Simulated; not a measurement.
Input (B3LYP-D3(BJ)/def2-TZVP):

Input:
```yaml
crystal:
  periodic: [false, false, false]
  atoms:
    - {symbol: Sb, position_ang: [-0.00000000, -0.00000000, -1.02416695]}
    - {symbol: Br, position_ang: [0.00000000, 0.00000000, 1.49235756]}
basis:
  gaussian:
    orbitals: def2-TZVP
hamiltonian:
  xc: b3lyp
  dispersion: d3bj
magnetization: {spin_polarized: true, initial_magnetization: 2}
phonons: {temperatures: {t_min: 298.15, t_max: 298.15, t_step: 100}}
```

Output:

```
Functional definition: B3LYP
integrals: 0.04 GiB planned
854 factors; integrals over basis functions are off by at most 2.9e-4 eV
mean field: 0.62 GiB planned
mean field evaluation 1: about -76587.1836 eV, gradient 6.5e0 eV
mean field evaluation 2: about -76586.8981 eV, gradient 9.0e0 eV
mean field evaluation 4: about -76587.4578 eV, gradient 3.9e-1 eV
mean field evaluation 8: about -76587.4829 eV, gradient 4.0e-2 eV
mean field evaluation 16: about -76587.4829 eV, gradient 1.6e-5 eV
mean field -76587.48288691 eV, -2814.5380832336 hartree, gradient 1.6e-5 eV, S^2 2.003443; 0 other end points of the search recorded, 0 dependent functions left out
the calculation of the forces begins
reference -76587.48307109 eV, -2814.5380900019 hartree; 30, 28 occupied and 68, 70 virtual orbitals, 854 factors
these checks for a lower state are left out or cut short: stability, starts, cluster_reference, orbital_swaps, neighbouring_geometries, increment
integrals: 0.04 GiB planned
854 factors; integrals over basis functions are off by at most 2.9e-4 eV
mean field: 0.62 GiB planned
mean field -76587.48288692 eV, -2814.5380832339 hartree, gradient 2.2e-7 eV, S^2 2.003443; 0 other end points of the search recorded, 0 dependent functions left out
the calculation of the forces begins
reference -76587.48307110 eV, -2814.5380900022 hartree; 30, 28 occupied and 68, 70 virtual orbitals, 854 factors
these checks for a lower state are left out or cut short: stability, starts, cluster_reference, orbital_swaps, neighbouring_geometries, increment
integrals: 0.04 GiB planned
854 factors; integrals over basis functions are off by at most 2.9e-4 eV
mean field: 0.62 GiB planned
mean field evaluation 32: about -76587.4829 eV, gradient 2.2e-7 eV
mean field -76587.48288692 eV, -2814.5380832339 hartree, gradient 2.2e-7 eV, S^2 2.003443; 0 other end points of the search recorded, 0 dependent functions left out
the calculation of the forces begins
reference -76587.48307110 eV, -2814.5380900022 hartree; 30, 28 occupied and 68, 70 virtual orbitals, 854 factors
these checks for a lower state are left out or cut short: stability, starts, cluster_reference, orbital_swaps, neighbouring_geometries, increment
integrals: 0.04 GiB planned
854 factors; integrals over basis functions are off by at most 2.9e-4 eV
mean field: 0.62 GiB planned
mean field -76587.48288692 eV, -2814.5380832339 hartree, gradient 2.2e-7 eV, S^2 2.003443; 0 other end points of the search recorded, 0 dependent functions left out
the calculation of the forces begins
reference -76587.48307110 eV, -2814.5380900022 hartree; 30, 28 occupied and 68, 70 virtual orbitals, 854 factors
these checks for a lower state are left out or cut short: stability, starts, cluster_reference, orbital_swaps, neighbouring_geometries, increment
integrals: 0.04 GiB planned
854 factors; integrals over basis functions are off by at most 2.9e-4 eV
mean field: 0.62 GiB planned
mean field -76587.48288692 eV, -2814.5380832339 hartree, gradient 2.2e-7 eV, S^2 2.003443; 0 other end points of the search recorded, 0 dependent functions left out
the calculation of the forces begins
reference -76587.48307110 eV, -2814.5380900022 hartree; 30, 28 occupied and 68, 70 virtual orbitals, 854 factors
these checks for a lower state are left out or cut short: stability, starts, cluster_reference, orbital_swaps, neighbouring_geometries, increment
integrals: 0.04 GiB planned
854 factors; integrals over basis functions are off by at most 2.9e-4 eV
mean field: 0.63 GiB planned
mean field -76587.48283418 eV, -2814.5380812959 hartree, gradient 1.5e-6 eV, S^2 2.003439; 0 other end points of the search recorded, 0 dependent functions left out
the calculation of the forces begins
reference -76587.48301833 eV, -2814.5380880632 hartree; 30, 28 occupied and 68, 70 virtual orbitals, 854 factors
these checks for a lower state are left out or cut short: stability, starts, cluster_reference, orbital_swaps, neighbouring_geometries, increment
integrals: 0.04 GiB planned
854 factors; integrals over basis functions are off by at most 2.9e-4 eV
mean field: 0.62 GiB planned
mean field -76587.48287108 eV, -2814.5380826518 hartree, gradient 1.5e-6 eV, S^2 2.003448; 0 other end points of the search recorded, 0 dependent functions left out
the calculation of the forces begins
reference -76587.48305528 eV, -2814.5380894211 hartree; 30, 28 occupied and 68, 70 virtual orbitals, 854 factors
these checks for a lower state are left out or cut short: stability, starts, cluster_reference, orbital_swaps, neighbouring_geometries, increment
integrals: 0.04 GiB planned
854 factors; integrals over basis functions are off by at most 2.9e-4 eV
mean field: 0.62 GiB planned
mean field evaluation 64: about -76587.4829 eV, gradient 3.9e-5 eV
mean field -76587.48288692 eV, -2814.5380832339 hartree, gradient 2.2e-7 eV, S^2 2.003443; 0 other end points of the search recorded, 0 dependent functions left out
the calculation of the forces begins
reference -76587.48307110 eV, -2814.5380900022 hartree; 30, 28 occupied and 68, 70 virtual orbitals, 854 factors
these checks for a lower state are left out or cut short: stability, starts, cluster_reference, orbital_swaps, neighbouring_geometries, increment
integrals: 0.04 GiB planned
854 factors; integrals over basis functions are off by at most 2.9e-4 eV
mean field: 0.62 GiB planned
mean field -76587.48288692 eV, -2814.5380832339 hartree, gradient 2.2e-7 eV, S^2 2.003443; 0 other end points of the search recorded, 0 dependent functions left out
the calculation of the forces begins
reference -76587.48307110 eV, -2814.5380900022 hartree; 30, 28 occupied and 68, 70 virtual orbitals, 854 factors
these checks for a lower state are left out or cut short: stability, starts, cluster_reference, orbital_swaps, neighbouring_geometries, increment
integrals: 0.04 GiB planned
854 factors; integrals over basis functions are off by at most 2.9e-4 eV
mean field: 0.62 GiB planned
mean field -76587.48288692 eV, -2814.5380832339 hartree, gradient 2.2e-7 eV, S^2 2.003443; 0 other end points of the search recorded, 0 dependent functions left out
the calculation of the forces begins
reference -76587.48307110 eV, -2814.5380900022 hartree; 30, 28 occupied and 68, 70 virtual orbitals, 854 factors
these checks for a lower state are left out or cut short: stability, starts, cluster_reference, orbital_swaps, neighbouring_geometries, increment
integrals: 0.04 GiB planned
854 factors; integrals over basis functions are off by at most 2.9e-4 eV
mean field: 0.62 GiB planned
mean field -76587.48288692 eV, -2814.5380832339 hartree, gradient 2.2e-7 eV, S^2 2.003443; 0 other end points of the search recorded, 0 dependent functions left out
the calculation of the forces begins
reference -76587.48307110 eV, -2814.5380900022 hartree; 30, 28 occupied and 68, 70 virtual orbitals, 854 factors
these checks for a lower state are left out or cut short: stability, starts, cluster_reference, orbital_swaps, neighbouring_geometries, increment
integrals: 0.04 GiB planned
854 factors; integrals over basis functions are off by at most 2.9e-4 eV
mean field: 0.62 GiB planned
mean field -76587.48287108 eV, -2814.5380826518 hartree, gradient 1.5e-6 eV, S^2 2.003448; 0 other end points of the search recorded, 0 dependent functions left out
the calculation of the forces begins
reference -76587.48305528 eV, -2814.5380894211 hartree; 30, 28 occupied and 68, 70 virtual orbitals, 854 factors
these checks for a lower state are left out or cut short: stability, starts, cluster_reference, orbital_swaps, neighbouring_geometries, increment
integrals: 0.04 GiB planned
854 factors; integrals over basis functions are off by at most 2.9e-4 eV
mean field: 0.63 GiB planned
mean field evaluation 96: about -76587.4590 eV, gradient 1.8e-1 eV
mean field -76587.48283418 eV, -2814.5380812959 hartree, gradient 1.5e-6 eV, S^2 2.003439; 0 other end points of the search recorded, 0 dependent functions left out
the calculation of the forces begins
reference -76587.48301833 eV, -2814.5380880632 hartree; 30, 28 occupied and 68, 70 virtual orbitals, 854 factors
Total energy: -76587.58061671 eV, -2814.5416747376 hartree
Atom 0 at    -0.000000    -0.000000    -1.024167 Å, force    -0.000000     0.000000    -0.001407 eV/Å
Atom 1 at     0.000000     0.000000     1.492358 Å, force     0.000000    -0.000000     0.001407 eV/Å
Dipole moment:     0.000000    -0.000000    -0.415002 e Å
Vibrations: 248.81 cm⁻¹, zero-point energy 0.015424 eV
```
